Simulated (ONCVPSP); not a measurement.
## PW91 ONCV dataset for thulium, scalar-relativistic all-electron reference.

ONCVPSP 4.0.1 input, shortened (lines: element, Z, core and valence counts, functional; n l f; lmax; l rc ep ncon nbas qcut; lloc lpopt rc5 dvloc0; l nproj debl; icmod fcfact rcfact), PW91, scalar-relativistic:

```
  Tm 69.00    9    4  -109134      upf
    1    0    2.00
    2    0    2.00
    2    1    6.00
    3    0    2.00
    3    1    6.00
    3    2   10.00
    4    0    2.00
    4    1    6.00
    4    2   10.00
    4    3   13.00
    5    0    2.00
    5    1    6.00
    6    0    2.00
    3
    0    2.20    0.00    3    6    7.10
    1    1.90    0.00    3    8    8.60
    2    2.20    0.04    4    7    3.60
    3    1.05    0.00    3    8   18.20
    4    5    0.75    2.00
    0    2    2.10
    1    2    1.50
    2    2    1.60
    3    2    2.30
    3    2.00    1.70
```

In the d channel the program set the typed energies aside and used 0.050, 1.650 Ha.

All-electron outer shells of the reference configuration (PW91, scalar-relativistic, ld1.x):

```tsv
shell	level (eV)	outermost node (bohr)	outermost maximum (bohr)
5s	-53.43	0.59	1.10
5p	-26.95	0.63	1.26
6s	-3.91	1.49	3.33
4f	-3.15	–	0.50
```

Task: Does the generator finish with these settings?

Result: Yes, a potential is produced and its reference levels are reproduced.

Task: Estimate the cutoffs (Ha) at which the residual kinetic energy of the hardest occupied pseudo-wave falls to 1 and 0.1 mHa per electron.

Result: 125 Ha and 143 Ha.

Task: What does a ghost test show?

Result: Ghosts flagged at negative energy: s at -381.0 eV, p at -39.8 eV, d at -178.0 eV; no localised positive-energy state flagged. A true bound ghost makes a file unfit for plane-wave use.

Task: Which valence shell sets the plane-wave cutoff?

Result: 4f: 125 Ha for 1 mHa per electron, against 20 Ha for 5p.

Tests left out (the all-electron energies of this program are off by 10 to 40 meV for near-neutral 4f atoms).

Time and hardware: the ONCVPSP run behind this took 10 s on one thread (processor not recorded).
